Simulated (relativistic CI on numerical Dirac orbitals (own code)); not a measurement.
Method of calculation: Dirac-Coulomb-Breit CI, KLI orbitals optimised for each configuration, model QED, unscaled Slater integrals (own radial code, finite nucleus).

Configurations in the expansion (outside the closed core [Ar] 3d10): 4s2.4p6.4d4, 4s2.4p6.4d3.4f, 4s2.4p5.4d5, 4s2.4p5.4d4.4f, 4s.4p6.4d5, 4s.4p6.4d4.4f, 4s2.4p6.4d2.4f.5s, 4s2.4p6.4d3.5s, 4s2.4p6.4d3.5p, 4s2.4p6.4d3.5d, 4s2.4p5.4d4.5s, 4p6.4d5.4f, 4s2.4p6.4d3.5f, 4s.4p6.4d3.4f.5s, 4s2.4p6.4d2.5s.5p, 4s2.4p6.4d3.6s, 4s2.4p6.4d3.6p, 4p6.4d5.5p, 4p6.4d6, 4p5.4d7, 4p5.4d6.4f, 4s2.4p6.4d2.5s2, 4s2.4p6.4d.4f.5s2, 4s2.4p5.4d2.4f.5s2, 4s.4p6.4d2.4f.5s2. Double excitations out of closed p, d and f shells are left out; levels of such configurations are missing from the list, as are those of other unlisted configurations, and high levels can miss mixing partners. These lack a partner that the ground configuration has and come out too high: 4s2.4p5.4d4.5s.

At this charge energies of transitions that change n are usually good to better than 1 %, and those within a shell (Δn = 0) to a few per cent.

Outline of the computed level scheme of Bk LVIII. Lowest level of each configuration: 4s2.4p6.4d4 3P_0 at 0.000 eV; 4s2.4p5.4d5 3F°_4 at 328.645 eV; 4s2.4p6.4d3.4f 3H°_4 at 369.024 eV.

Some strong electric-dipole decays among the lowest 45 levels: 4s2.4p5.4d5 3D°_1 → 4s2.4p6.4d4 3P_0 (4.1e+11 s⁻¹); 4s2.4p6.4d3.4f 3H°_5 → 4s2.4p6.4d4 3F_4 (2.6e+10 s⁻¹); 4s2.4p5.4d5 3D°_1 → 4s2.4p6.4d4 5D_2 (2.4e+10 s⁻¹); 4s2.4p5.4d5 3P°_2 → 4s2.4p6.4d4 3F_3 (1.4e+10 s⁻¹); 4s2.4p5.4d5 3F°_4 → 4s2.4p6.4d4 3F_4 (1.4e+10 s⁻¹); 4s2.4p6.4d3.4f 3D°_2 → 4s2.4p6.4d4 5D_1 (1.4e+10 s⁻¹); 4s2.4p6.4d3.4f 3D°_2 → 4s2.4p6.4d4 5D_2 (1.2e+10 s⁻¹); 4s2.4p5.4d5 3D°_3 → 4s2.4p6.4d4 5D_2 (8.7e+09 s⁻¹).

LS names give the leading component of a level, which can be under half, so a name can repeat, a term be missing and a line seem to break the LS rules.

Run time: the run behind this took 11 s of wall time on one thread of Arm Neoverse V2. The host was shared with other jobs, which can slow a run.
